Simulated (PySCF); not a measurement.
C2H6Cl2GeO2 (SMILES C[O][Ge]([Cl])([Cl])[O]C), singlet, geometry from GFN2-xTB, atoms displaced at random by about 0.03 Å a coordinate. Base run: PBE/STO-3G, gradient in PySCF.

Here is a job for PySCF.
```python
from pyscf import gto, scf, dft

mol = gto.Mole()
mol.atom = '''
    C    -2.32227242    0.85188143    1.21899233
    O    -0.87555578    0.61485984    1.28775326
    Ge    0.08768855   -0.17346371   -0.00700902
    Cl   -0.23730368   -2.19084487   -0.19098734
    Cl   -0.31599025    0.91064369   -1.80324989
    O     1.75078471    0.05826410    0.46746631
    C     2.44691727    1.26549211    0.83844133
    H    -2.85509684   -0.10495521    1.30867692
    H    -2.56093566    1.45697748    0.46955648
    H    -2.49628683    1.46025438    2.24392700
    H     1.88016722    1.70280038    1.71328090
    H     2.47475751    1.95195646   -0.02053566
    H     3.40964080    0.89878752    1.17700885
'''
mol.basis = 'sto-3g'
mol.verbose = 4
mol.build()

mf = dft.RKS(mol)
mf.xc = 'pbe'
mf.kernel()
g = mf.nuc_grad_method()
grad = g.kernel()
```

The coordinate followed is z of atom 8.

Variants of this job, named by their change:

| change | dE/dx (Eh/bohr) | net force (Eh/bohr) |
|---|---|---|
| base | 0.007924 | 0.000044 |
| grids.level = 5; grid_response = off | 0.007924 | 0.000040 |
| grids.level = 0; grid_response = off | 0.007737 | 0.017812 |
| finite difference step (bohr) = 1e-4; conv_tol = 1e-11 | 0.007923 | - |
| density fitting = on | 0.007921 | 0.000044 |
| conv_tol = 1e-4 | 0.007912 | 0.000044 |
| conv_tol = 1e-11 | 0.007924 | 0.000044 |
| grid_response = on | 0.007923 | 0.000000 |
| finite difference step (bohr) = 1e-3; conv_tol = 1e-11 | 0.007923 | - |
| conv_tol = 1e-6 | 0.007922 | 0.000044 |
| grids.level = 1; grid_response = off | 0.007924 | 0.000894 |
| grids.level = 5; grid_response = on | 0.007924 | 0.000000 |

The net force is zero for an exact gradient.
